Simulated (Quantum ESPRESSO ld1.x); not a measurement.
The numbers below are computed, except where a source is named.
Species: Cf4+. Configuration: [Rn] 5f7 7s1 (not the ground configuration). Level of theory: Dirac Kohn-Sham, B86b exchange with PBE correlation, spin-unpolarised, spherical densities, point nucleus; open shells fill j = l - 1/2 first (ld1.x of Quantum ESPRESSO 7.5).

Normalised radial functions P(r) = r R(r) (large component), r in bohr:

r,6p1/2,6d3/2,6d5/2
0.0006996,0.0129,0.0000,0.0000
0.0008145,0.0146,0.0000,0.0000
0.0009482,0.0165,0.0000,0.0000
0.001104,0.0188,0.0000,0.0000
0.001295,0.0215,0.0001,0.0000
0.001508,0.0246,0.0001,0.0000
0.001756,0.0282,0.0001,0.0000
0.002044,0.0323,0.0002,0.0001
0.002398,0.0375,0.0003,0.0001
0.002792,0.0432,0.0004,0.0001
0.00325,0.0499,0.0005,0.0002
0.003784,0.0577,0.0007,0.0003
0.004441,0.0673,0.0010,0.0005
0.00517,0.0779,0.0015,0.0008
0.006018,0.0899,0.0021,0.0011
0.007006,0.1036,0.0029,0.0017
0.008222,0.1195,0.0043,0.0027
0.009571,0.1359,0.0061,0.0040
0.01114,0.1530,0.0086,0.0059
0.01297,0.1699,0.0121,0.0086
0.01522,0.1860,0.0173,0.0128
0.01772,0.1976,0.0240,0.0184
0.02063,0.2031,0.0331,0.0261
0.02402,0.1993,0.0450,0.0364
0.02818,0.1815,0.0610,0.0508
0.03281,0.1480,0.0800,0.0683
0.0382,0.0964,0.1024,0.0894
0.04447,0.0269,0.1272,0.1136
0.05218,-0.0611,0.1538,0.1406
0.06075,-0.1491,0.1757,0.1644
0.07072,-0.2262,0.1891,0.1815
0.08233,-0.2731,0.1876,0.1857
0.09662,-0.2685,0.1628,0.1687
0.1125,-0.1990,0.1123,0.1264
0.1309,-0.0673,0.0356,0.0572
0.1524,0.1041,-0.0598,-0.0334
0.1789,0.2784,-0.1625,-0.1364
0.2083,0.3784,-0.2372,-0.2178
0.2424,0.3635,-0.2634,-0.2570
0.2822,0.2145,-0.2222,-0.2327
0.3312,-0.0537,-0.1033,-0.1313
0.3856,-0.3318,0.0607,0.0217
0.4489,-0.5269,0.2330,0.1930
0.5226,-0.5509,0.3620,0.3331
0.6133,-0.3549,0.4006,0.3946
0.7139,-0.0015,0.3203,0.3414
0.8311,0.4124,0.1352,0.1814
0.9676,0.7699,-0.1171,-0.0540
1.135,0.9903,-0.3969,-0.3294
1.322,1.0199,-0.6220,-0.5633
1.539,0.8999,-0.7671,-0.7272
1.791,0.6916,-0.8135,-0.7971
2.102,0.4531,-0.7601,-0.7673
2.447,0.2626,-0.6366,-0.6600
2.849,0.1306,-0.4769,-0.5078
3.317,0.0548,-0.3165,-0.3463
3.892,0.0178,-0.1773,-0.2001
4.531,0.0048,-0.0871,-0.1014
5.275,0.0010,-0.0356,-0.0429
6.141,0.0002,-0.0118,-0.0147
7.207,0.0000,-0.0028,-0.0037
8.39,0.0000,-0.0005,-0.0007

6p1/2: eigenvalue -82.107 eV, 4 radial nodes at r = 0.0468, 0.139, 0.322, 0.714 bohr, <r> = 1.38 bohr, 90 % of the charge inside 1.96 bohr. 6d3/2 (empty): eigenvalue -38.862 eV, 3 radial nodes at r = 0.139, 0.366, 0.904 bohr, <r> = 2.03 bohr, 90 % of the charge inside 2.95 bohr. 6d5/2 (empty): eigenvalue -37.327 eV, 3 radial nodes at r = 0.145, 0.378, 0.937 bohr, <r> = 2.11 bohr, 90 % of the charge inside 3.06 bohr.

Time and hardware: the calculation behind this took 1 s of wall time on one thread (processor not recorded).
